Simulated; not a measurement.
Reactions of C2H8O3SSi (`CCS[Si](O)(O)O`).

Program: an electronic-structure code. Geometries: PBE0-D4/def2-TZVP. ΔE: electronic, gas phase. CCSD(T)/CBS adds triple-zeta CCSD(T) − MP2 to the extrapolated MP2 energy (def2 sets, frozen cores). This one scheme is used for every species. For Br, Ti outer-core shells are correlated without core-valence functions, which leaves a few kJ/mol of doubt a bond. Scalar relativity is left out up to krypton. One conformer a species, not always the lowest.

Problem. Order these by ΔE at CCSD(T)/CBS, lowest first. (Best estimate.)
A. `CCS[Si](O)(O)O` + `C[O][Ti]([O]C)([O]C)[O]C` → `C[O][Ti]([O]C)([O]C)[O][Si](O)(O)O` + `CCSC`
B. `CCS[Si](O)(O)O` + `C=CS` → `C=CS[Si](O)(O)O` + `CCS`
C. `CCS[Si](O)(O)O` + `[F][AlH][Br]` → `C[CH2][Al]([F])[Br]` + `O[Si](O)(O)S`
D. `CCS[Si](O)(O)O` + `[OH][Al]([F])[Cl]` → `O[Si](O)(O)[O][Al]([F])[Cl]` + `CCS`
E. `CCS[Si](O)(O)O` + `CCN` → `CCC(C)N` + `O[Si](O)(O)S`

Solution. A (-31.3 kcal/mol), D (-18.1 kcal/mol), C (-10.0 kcal/mol), E (-4.4 kcal/mol), B (+0.9 kcal/mol).

Largest T1 diagnostic: 0.021, for `C[O][Ti]([O]C)([O]C)[O]C`.

Wall-clock times of runs on species here: PBE0-D4/def2-TZVP vibrational analysis (10 runs), 14 s to 4 min each. They ran on 2 to 4 threads of various AMD EPYC, Arm Neoverse and Intel Xeon processors (where recorded), plus one NVIDIA H100 GPU for one of the runs. Some shared hosts and GPUs; development build.
